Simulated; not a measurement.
Bi4+, 79 electrons, occupied as [Xe] 4f14 5d10 6s1.

Calculated with a radial shooting solver on a logarithmic mesh with Libxc functionals: scalar-relativistic Kohn-Sham, RPBE, spin-polarised, spherical densities, point nucleus; open shells are filled with parallel spins first (spin-orbit coupling, left out, can overturn this in heavy ions).

Energy parts (Ry):
| part | energy |
|---|---|
| total | -43056.0240 |
| kinetic | 48859.9625 |
| electron-nucleus | -107409.2259 |
| Hartree | 16281.2591 |
| exchange-correlation | -788.0196 |

Orbitals (lengths in bohr, moments of r in powers of bohr; <r^-3> diverges for s and p1/2; r(max) is where P^2 peaks; r(90%) holds 90 % of the orbital's charge):
| orbital | occ. | eigenvalue (Ry) | <r^-3> | r(max) | r(90%) | <r^4> |
|---|---|---|---|---|---|---|
| 1s up | 1 | -6668.779 | - | 0.009651 | 0.0290 | 3.321e-07 |
| 1s down | 1 | -6668.776 | - | 0.009651 | 0.0290 | 3.321e-07 |
| 2s up | 1 | -1200.674 | - | 0.05617 | 0.103 | 0.00004771 |
| 2s down | 1 | -1200.673 | - | 0.05617 | 0.103 | 0.00004771 |
| 2p up | 3 | -1027.169 | 31040 | 0.04691 | 0.0988 | 0.00003998 |
| 2p down | 3 | -1027.167 | 31040 | 0.04691 | 0.0988 | 0.00003998 |
| 3s up | 1 | -292.1306 | - | 0.1584 | 0.252 | 0.001708 |
| 3s down | 1 | -292.1290 | - | 0.1584 | 0.252 | 0.001708 |
| 3p up | 3 | -242.5764 | 7236 | 0.1588 | 0.260 | 0.001919 |
| 3p down | 3 | -242.5749 | 7236 | 0.1588 | 0.260 | 0.001919 |
| 3d up | 5 | -192.9090 | 871.3 | 0.1295 | 0.244 | 0.001474 |
| 3d down | 5 | -192.9077 | 871.3 | 0.1295 | 0.244 | 0.001474 |
| 4s up | 1 | -69.39149 | - | 0.3557 | 0.540 | 0.03696 |
| 4s down | 1 | -69.38905 | - | 0.3557 | 0.540 | 0.03696 |
| 4p up | 3 | -53.16029 | 1791 | 0.3759 | 0.583 | 0.04983 |
| 4p down | 3 | -53.15748 | 1792 | 0.3759 | 0.583 | 0.04982 |
| 4d up | 5 | -34.63497 | 191.4 | 0.3815 | 0.628 | 0.06643 |
| 4d down | 5 | -34.63164 | 191.5 | 0.3815 | 0.628 | 0.06642 |
| 4f up | 7 | -14.23743 | 39.37 | 0.3421 | 0.697 | 0.1038 |
| 4f down | 7 | -14.23378 | 39.37 | 0.3421 | 0.697 | 0.1038 |
| 5s up | 1 | -14.60623 | - | 0.7705 | 1.18 | 0.8548 |
| 5s down | 1 | -14.60050 | - | 0.7707 | 1.18 | 0.8521 |
| 5p up | 3 | -10.05321 | 342.8 | 0.8603 | 1.36 | 1.501 |
| 5p down | 3 | -10.04379 | 343.6 | 0.8603 | 1.36 | 1.486 |
| 5d up | 5 | -4.96809 | 24.96 | 1.031 | 1.80 | 4.484 |
| 5d down | 5 | -4.93754 | 25.29 | 1.028 | 1.79 | 4.382 |
| 6s up | 1 | -3.76793 | - | 1.778 | 2.78 | 25.69 |
| 6s down | 0 | -3.69138 | - | 1.777 | 2.79 | 26.02 |

The highest occupied level is 6s up at -51.265 eV. Spin moment in Bohr magnetons: 1. Summed over all electrons, <r^2> = 35.79 bohr^2, which gives a Langevin (diamagnetic) susceptibility term of -28.3 x 10^-6 cm^3/mol. The density falls to 0.001 e/bohr^3 at r = 3.20 bohr. For comparison, the ionisation energy in NIST's Atomic Spectra Database is 54.86 eV (measured). In exact Kohn-Sham theory the highest level is minus the ionisation energy, but local and semilocal functionals leave it too shallow, through self-interaction and a potential that decays too fast; potentials with the right tail come closer.

Time and hardware: the run behind this took 0.4 s of wall time on one thread (processor not recorded).
